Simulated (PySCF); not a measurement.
HOMO energy and vertical ionisation energy

ωB97X-D3(BJ)/ma-def2-TZVP single points (PySCF) on relaxed neutral molecules. The ionisation energy is the difference of two SCF energies at the neutral's structure.

```
                                                       molecule  −ε(HOMO) / eV  vertical ionisation energy / eV
             trimethylgallium, `[CH3][Ga]([CH3])[CH3]` (C3H9Ga)           9.84                             9.70
              trimethylsilyl fluoride, `C[Si](C)(C)F` (C3H9FSi)          11.12                            10.99
2,2,3,3,3-pentafluoro-1-propanol, `OCC(F)(F)C(F)(F)F` (C3H3F5O)          11.48                                ?
                 2,2,2-trifluoroethanol, `OCC(F)(F)F` (C2H3F3O)          11.51                            11.75
                                     `O=COCC(F)(F)F` (C3H3F3O2)          11.54                            11.61
                methyltrifluorosilane, `C[Si](F)(F)F` (CH3F3Si)          13.10                            13.26
```

Question: Fit a straight line to the complete rows and predict the ionisation energy of 2,2,3,3,3-pentafluoro-1-propanol, `OCC(F)(F)C(F)(F)F` (C3H3F5O).

Answer: IE = -1.135 + 1.103·(−ε) (5 points, rms 0.11 eV, correlation 0.996). At 11.48 this gives 11.53 eV; the calculation itself gave 11.60 eV, so the fit is off by 0.07.

(2,2,3,3,3-pentafluoro-1-propanol) Run with `OMP_NUM_THREADS=1 python redox_run.py task.json out` on 1 thread of AMD EPYC 7B13, a shared host. Structures, frequencies and single points: 23 min of wall time.
